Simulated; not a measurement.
Species: Ce XLII. Configuration: [He] 2s2 2p5 3s2 3p5 4s1 (not the ground configuration). Method: scalar-relativistic Kohn-Sham, r2SCAN, spin-polarised, spherical densities, finite nucleus; open shells are filled with parallel spins first (spin-orbit coupling, left out, can overturn this in heavy ions); meta-GGA in the generalised Kohn-Sham scheme; Fermi nuclear charge, rms radius 4.8771 fm; computed with a radial shooting solver on a logarithmic mesh with Libxc functionals.

Normalised radial functions P(r) = r R(r), r in bohr:

r	2p down	3s up
0.00282	0.0494	0.4413
0.003585	0.0747	0.5216
0.004521	0.1114	0.6044
0.005747	0.1676	0.6904
0.007247	0.2472	0.7657
0.009213	0.3664	0.8222
0.01162	0.5295	0.8379
0.01477	0.7624	0.7898
0.01878	1.0738	0.6483
0.02368	1.4552	0.3997
0.0301	1.9228	0.0188
0.03796	2.4100	-0.4440
0.04826	2.8746	-0.9386
0.06135	3.1859	-1.2984
0.07737	3.2224	-1.3318
0.09836	2.9075	-0.8810
0.124	2.2907	0.0258
0.1577	1.4942	1.1898
0.2005	0.7758	2.0853
0.2528	0.3145	2.2740
0.3214	0.0865	1.7477
0.4053	0.0161	0.9584
0.5152	0.0016	0.3436
0.6498	0.0001	0.0806
0.826	0.0000	0.0098
1.05	0.0000	0.0006
1.324	0.0000	0.0000

2p down: eigenvalue -8344.0 eV, 0 radial nodes, <r> = 0.0906 bohr, 90 % of the charge inside 0.147 bohr. 3s up: eigenvalue -3451.0 eV, 2 radial nodes at r = 0.0304, 0.123 bohr, <r> = 0.252 bohr, 90 % of the charge inside 0.366 bohr.

The run behind this took 0.1 s (wall time) on one thread (processor not recorded).
